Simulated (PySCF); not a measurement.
methoxycyclobutane (C₅H₁₀O), SMILES COC1CCC1. Atoms are numbered in the order given.

```xyz
16

C      2.1942     0.8277    -0.0638
O      1.3154    -0.1628     0.4001
C     -0.0310     0.2092     0.3439
C     -0.7494     0.2420    -1.0332
C     -1.9588    -0.4488    -0.3516
C     -1.0182    -0.8741     0.8051
H      2.1121     1.7628     0.5275
H      3.2195     0.4417     0.0317
H      2.0135     1.0832    -1.1268
H     -0.1906     1.1635     0.8888
H     -0.2374    -0.4369    -1.7330
H     -0.9099     1.2149    -1.5220
H     -2.4655    -1.2482    -0.9115
H     -2.7171     0.2783    -0.0226
H     -1.3929    -0.8271     1.8384
H     -0.5749    -1.8656     0.6265
```
Charge 0, spin multiplicity 1.

Geometry optimised at B3LYP-D3(BJ)/def2-SVP. One conformer was computed; it need not be the lowest.

The numbers are results of ωB97X/def2-TZVP in PySCF, not measurements.

ESP charges are fitted to the potential on shells at 1.4 to 2.0 van der Waals radii. Atomic charges (e):

| atom | Mulliken | meta-Löwdin | IAO | ESP fit |
|---|---|---|---|---|
| C1 | -0.18 | -0.11 | -0.18 | -0.17 |
| O2 | -0.31 | -0.39 | -0.40 | -0.40 |
| C3 | 0.05 | 0.14 | 0.11 | 0.44 |
| C4 | -0.22 | -0.23 | -0.29 | -0.35 |
| C5 | -0.20 | -0.20 | -0.26 | -0.02 |
| C6 | -0.17 | -0.21 | -0.27 | -0.38 |
| H7 | 0.10 | 0.09 | 0.11 | 0.08 |
| H8 | 0.13 | 0.12 | 0.15 | 0.14 |
| H9 | 0.10 | 0.09 | 0.12 | 0.07 |
| H10 | 0.06 | 0.07 | 0.10 | 0.02 |
| H11 | 0.10 | 0.11 | 0.14 | 0.14 |
| H12 | 0.11 | 0.10 | 0.13 | 0.09 |
| H13 | 0.10 | 0.10 | 0.13 | 0.05 |
| H14 | 0.10 | 0.10 | 0.13 | 0.05 |
| H15 | 0.10 | 0.10 | 0.13 | 0.10 |
| H16 | 0.11 | 0.11 | 0.14 | 0.14 |

Q: Give the Mayer and Wiberg (Löwdin basis) orders of the bonds. (Estimate from the structure and the level; the computed values follow.)

A: 
```json
[
 {"bond": "C1–O2", "Mayer": "0.97", "Wiberg": "1.52"},
 {"bond": "O2–C3", "Mayer": "1.08", "Wiberg": "1.48"},
 {"bond": "C3–C4", "Mayer": "0.96", "Wiberg": "1.13"},
 {"bond": "C4–C5", "Mayer": "0.99", "Wiberg": "1.17"},
 {"bond": "C3–C6", "Mayer": "0.96", "Wiberg": "1.14"},
 {"bond": "C5–C6", "Mayer": "0.97", "Wiberg": "1.17"},
 {"bond": "C1–H7", "Mayer": "0.97", "Wiberg": "0.93"},
 {"bond": "C1–H8", "Mayer": "0.98", "Wiberg": "0.94"},
 {"bond": "C1–H9", "Mayer": "0.97", "Wiberg": "0.93"},
 {"bond": "C3–H10", "Mayer": "0.99", "Wiberg": "0.83"},
 {"bond": "C4–H11", "Mayer": "0.96", "Wiberg": "0.86"},
 {"bond": "C4–H12", "Mayer": "0.97", "Wiberg": "0.89"},
 {"bond": "C5–H13", "Mayer": "0.98", "Wiberg": "0.89"},
 {"bond": "C5–H14", "Mayer": "0.97", "Wiberg": "0.87"},
 {"bond": "C6–H15", "Mayer": "0.98", "Wiberg": "0.88"},
 {"bond": "C6–H16", "Mayer": "0.98", "Wiberg": "0.85"}
]
```
